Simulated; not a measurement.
Input (wB97M-V/def2-TZVPD):

Input:
```yaml
crystal:
  periodic: [false, false, false]
  atoms:
    - {symbol: C, position_ang: [1.54950262, 0.03541386, -0.03666936]}
    - {symbol: C, position_ang: [0.07274314, 0.11773600, 0.06451624]}
    - {symbol: C, position_ang: [-0.96170164, 0.80437000, 0.49431824]}
    - {symbol: C, position_ang: [-1.13702037, -0.61306389, -0.30810985]}
    - {symbol: H, position_ang: [1.94832719, -0.87013057, 0.44491615]}
    - {symbol: H, position_ang: [1.89228484, 0.00110116, -1.08181019]}
    - {symbol: H, position_ang: [2.02253847, 0.90412733, 0.44170104]}
    - {symbol: H, position_ang: [-1.47315837, -1.50156545, 0.24513677]}
    - {symbol: H, position_ang: [-1.53113469, -0.60026836, -1.33427542]}
basis:
  gaussian:
    orbitals: def2-TZVPD
hamiltonian:
  xc: {name: wB97M-V}
total_charge: -1
output: {forces: true}
```

Output:

```
WARN dft: RAYON_NUM_THREADS=4 ignored (pool sized by the plan → 4); use --threads N
Functional definition: wB97M-V
integrals: 0.10 GiB planned
951 factors; their error is unknown
integrals: 0.14 GiB planned
368 factors; integrals over basis functions are off by at most 1.1e-5 eV
mean field: 1.20 GiB planned
mean field evaluation 1: about -4223.3125 eV, gradient 2.9e1 eV
mean field evaluation 2: about -4224.2122 eV, gradient 2.5e1 eV
mean field evaluation 4: about -4225.7386 eV, gradient 2.1e0 eV
mean field evaluation 8: about -4225.7579 eV, gradient 5.5e-2 eV
mean field evaluation 16: about -4225.7374 eV, gradient 1.3e-4 eV
mean field -4225.73735253 eV, -155.2929833980 hartree, gradient 4.8e-5 eV, S^2 0.000000; 0 other end points of the search recorded, 0 dependent functions left out
the calculation of the forces begins
reference -4225.73741240 eV, -155.2929855982 hartree; 15, 15 occupied and 178, 178 virtual orbitals, 951 factors
Total energy: -4225.73741240 eV, -155.2929855982 hartree
Atom 0 at     1.549503     0.035414    -0.036669 Å, force     0.184002    -0.013867    -0.014667 eV/Å
Atom 1 at     0.072743     0.117736     0.064516 Å, force    -0.088927     0.192947     0.113370 eV/Å
Atom 2 at    -0.961702     0.804370     0.494318 Å, force     0.157587    -0.305318    -0.180015 eV/Å
Atom 3 at    -1.137020    -0.613064    -0.308110 Å, force    -0.146241     0.036497     0.026195 eV/Å
Atom 4 at     1.948327    -0.870131     0.444916 Å, force    -0.052071     0.059016    -0.021410 eV/Å
Atom 5 at     1.892285     0.001101    -1.081810 Å, force    -0.048918     0.009993     0.064497 eV/Å
Atom 6 at     2.022538     0.904127     0.441701 Å, force    -0.054690    -0.054167    -0.028903 eV/Å
Atom 7 at    -1.473158    -1.501565     0.245137 Å, force     0.023749     0.051129    -0.003506 eV/Å
Atom 8 at    -1.531135    -0.600268    -1.334275 Å, force     0.025509     0.023770     0.044439 eV/Å
Dipole moment:     0.893493    -0.533015    -0.336965 e Å
```
